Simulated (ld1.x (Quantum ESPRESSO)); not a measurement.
Pseudopotential generation for Eu (Z = 63): TM, PBE, scalar-relativistic.

europium, norm-conserving Troullier–Martins (Kleinman–Bylander form), made with ld1.x (Quantum ESPRESSO) 7.5 (PBE, scalar-relativistic). Core [Kr] 4d10, reference 4f7 5s2 5p6 5d0 6s2 6p0. Waves: 5s (bound): rc 2.15 bohr; 5p (bound): rc 2.60 bohr; 5d (bound, empty): rc 2.70 bohr; 4f (bound): rc 1.45 bohr. Local part: all-electron potential smoothed inside 2.70 bohr (lloc = -1). Core correction: Bessel-smoothed model core, default radius (core density twice the valence density).

Occupied shells without a wave of their own: 6s. They enter only through the test configuration that unscreens the potential, and ld1.x also counts them in the model core charge.

All-electron outer shells of the reference configuration (PBE, scalar-relativistic, ld1.x):

```json
{"shell": "4p", "level (eV)": "-258.32", "outermost node (bohr)": "0.30", "outermost maximum (bohr)": "0.55"}
{"shell": "4d", "level (eV)": "-134.83", "outermost node (bohr)": "0.27", "outermost maximum (bohr)": "0.57"}
{"shell": "5s", "level (eV)": "-44.66", "outermost node (bohr)": "0.67", "outermost maximum (bohr)": "1.23"}
{"shell": "5p", "level (eV)": "-23.77", "outermost node (bohr)": "0.72", "outermost maximum (bohr)": "1.41"}
{"shell": "6s", "level (eV)": "-3.62", "outermost node (bohr)": "1.67", "outermost maximum (bohr)": "3.60"}
{"shell": "4f", "level (eV)": "-2.72", "outermost node (bohr)": "–", "outermost maximum (bohr)": "0.60"}
{"shell": "5d", "level (eV)": "-1.56", "outermost node (bohr)": "0.82", "outermost maximum (bohr)": "2.16"}
{"shell": "6p", "level (eV)": "-1.20", "outermost node (bohr)": "2.02", "outermost maximum (bohr)": "4.93"}
```

Does this generation succeed?

No. ld1.x (Quantum ESPRESSO) 7.5 stopped with "run_pseudo: Errors in PS-KS equation": the pseudo-atom solver did not find the valence states with the expected number of nodes, which is the usual sign of a ghost state. Before that it printed "Warning: n=2, l=0 expected 1 nodes, found 2".

The run behind this lasted 0.73 s of wall time on one thread (processor not recorded).
